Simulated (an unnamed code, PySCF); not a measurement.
Breaking the C4–H5 bond in CH8BN (SMILES BC.N) (multiplicity 1 held, fragments rigid). Energies count from the point at 1.094 Å.
Geometry at that point (charge 0, multiplicity 1):
```json
[
 {"atom": "B", "x (Å)": "0.4715", "y (Å)": "0.4719", "z (Å)": "0.2688"},
 {"atom": "H", "x (Å)": "0.8870", "y (Å)": "0.3908", "z (Å)": "1.4056"},
 {"atom": "H", "x (Å)": "1.2045", "y (Å)": "1.1262", "z (Å)": "-0.4425"},
 {"atom": "C", "x (Å)": "-1.0888", "y (Å)": "0.8443", "z (Å)": "0.1489"},
 {"atom": "H", "x (Å)": "-1.2632", "y (Å)": "1.8573", "z (Å)": "0.5220"},
 {"atom": "H", "x (Å)": "-1.7416", "y (Å)": "0.1868", "z (Å)": "0.7378"},
 {"atom": "H", "x (Å)": "-1.4630", "y (Å)": "0.8318", "z (Å)": "-0.8832"},
 {"atom": "N", "x (Å)": "0.6445", "y (Å)": "-1.0810", "z (Å)": "-0.3194"},
 {"atom": "H", "x (Å)": "0.0836", "y (Å)": "-1.7359", "z (Å)": "0.2194"},
 {"atom": "H", "x (Å)": "1.6140", "y (Å)": "-1.3792", "z (Å)": "-0.2715"},
 {"atom": "H", "x (Å)": "0.3428", "y (Å)": "-1.1357", "z (Å)": "-1.2889"}
]
```

Restricted levels (R-, RO-) in cc, def2 and unpolarised 6-31G sets keep to the state of the molecule at rest. Active spaces are followed from a long bond inwards. Left out are points that failed, MP2 points in a non-variational dive below the minimum, coupled-cluster points behind a sign of a changed root (a jump of the amplitudes, or a one-step jump against full CI or MRCI), small-basis points behind a change of solution, and semi-empirical points at long bonds. Curves can end on different states.

Frozen-core correlation. Rows in 3-21G carry no dispersion term and start afresh at each structure.

Codes used: unnamed code; PySCF for 3-21G rows.

Energies in kcal/mol.

| R (Å) | R-HF/3-21G | R-wB97X-V/cc-pVTZ | R-MP2/cc-pVTZ | R-SCS-MP2/cc-pVTZ | CASSCF(2,2)/cc-pVTZ |
|---|---|---|---|---|---|
| 0.875 | 29.1 | 28.8 | 28.1 | 28.3 | … |
| 0.984 | 5.5 | 5.8 | 5.4 | 5.5 | … |
| 1.094 | 0.0 | 0.0 | 0.0 | 0.0 | 0.0 |
| 1.203 | 4.3 | 3.6 | 4.0 | 3.8 | 2.6 |
| 1.312 | 13.6 | 12.3 | 12.9 | 12.6 | 10.0 |
| 1.476 | 31.6 | 29.3 | 30.2 | 29.6 | 24.7 |
| 1.640 | 51.2 | 47.5 | 48.7 | 47.7 | 40.0 |
| 1.914 | 82.9 | 76.0 | 77.2 | 75.5 | 62.1 |
| 2.187 | 111.0 | 100.2 | 100.8 | 98.3 | 78.1 |
| 2.515 | 139.2 | 123.5 | 122.6 | 119.2 | 89.9 |
| 2.953 | 168.8 | 146.7 | left out | left out | … |
| 3.499 | 195.7 | 166.7 | left out | left out | 99.4 |

Question: Some entries are withheld; supply them.

Answer: 
- 0.984, CASSCF(2,2)/cc-pVTZ: 6.6
- 0.875, CASSCF(2,2)/cc-pVTZ: 30.4
- 2.953, CASSCF(2,2)/cc-pVTZ: 96.8

Doubts at one or more of the structures used: a restricted determinant that unrestricted orbitals would lower (R-HF/3-21G, R-wB97X-V/cc-pVTZ, R-MP2/cc-pVTZ, R-SCS-MP2/cc-pVTZ).
